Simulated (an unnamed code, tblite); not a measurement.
Removing and adding an electron: AlCl2(CCH) (C₂HAlCl₂). Total charge 0; singlet. Geometry: PBE0-D4/def2-SVP. The unnamed code, gas phase; energy differences of separate SCF runs; the oxidised species was run as a doublet alone; the reduced species was run as a doublet alone.

Cartesian coordinates in Å:
```
Al 0.5059 -0.6814 -0.8101
Cl 2.5606 -0.5867 -1.1517
Cl -0.6284 -2.0164 -1.9408
C -0.3073 0.4144 0.4911
C -0.8334 1.1227 1.3337
H -1.2974 1.7474 2.0778
```

The xTB rows come from tblite.

Problem. Estimate orbital energies and vertical ionisation energies and electron affinities at: GFN1-xTB; GFN2-xTB; PBE-D4/def2-TZVP; PBE-D4/def2-TZVPD; r2SCAN-D4/def2-TZVP; r2SCAN-D4/def2-TZVPD; PBE0-D4/def2-TZVP; PBE0-D4/def2-TZVPD.

Solution. 
```
               level  −HOMO (eV)  vertical IE (eV)  −LUMO (eV)  vertical EA (eV)  HOMO–LUMO gap (eV)  IE − EA (eV)                       remarks
            GFN1-xTB       12.81             15.31        7.33              4.71                5.49         10.60                             –
            GFN2-xTB       11.76             14.58        6.99              4.34                4.77         10.24                             –
    PBE-D4/def2-TZVP        7.41             10.25        2.52                 –                4.89             –                             –
   PBE-D4/def2-TZVPD        7.44                 –        2.57              0.27                4.87             –  HOMO above zero (-1 doublet)
 r2SCAN-D4/def2-TZVP        7.67             10.42        2.27                 –                5.39             –                             –
r2SCAN-D4/def2-TZVPD        7.68                 –        2.31              0.26                5.37             –  HOMO above zero (-1 doublet)
   PBE0-D4/def2-TZVP        8.65             10.71        1.72                 –                6.93             –                             –
  PBE0-D4/def2-TZVPD        8.67                 –        1.76              0.21                6.91             –  HOMO above zero (-1 doublet)
```

   A HOMO above zero means that the electron is unbound at that level or that self-interaction error raises the level; the energy of removing that electron tells which. Raw xTB energy differences between charge states are shifted by several eV; the methods need an empirical correction for them.

Wall times with 6 atoms in the input: PBE-D4/def2-TZVP single point in the unnamed code (2 runs), 1.2 to 3.4 s each on 4 threads; PBE-D4/def2-TZVPD single point in the unnamed code (2 runs), 2.2 to 7.5 s each on 4 threads; PBE0-D4/def2-TZVPD single point in the unnamed code (2 runs), 3.2 to 9.5 s each on 4 threads; PBE0-D4/def2-TZVP single point in the unnamed code (2 runs), 2.4 to 11 s each on 4 threads; r2SCAN-D4/def2-TZVPD single point in the unnamed code (2 runs), 4.4 to 11 s each on 4 threads; r2SCAN-D4/def2-TZVP single point in the unnamed code (2 runs), 3.2 to 16 s each on 4 threads. They ran on Arm Neoverse V2. The times give a sense of scale, and aren't a controlled comparison. The hosts were shared with other jobs. The unnamed code was a development build.
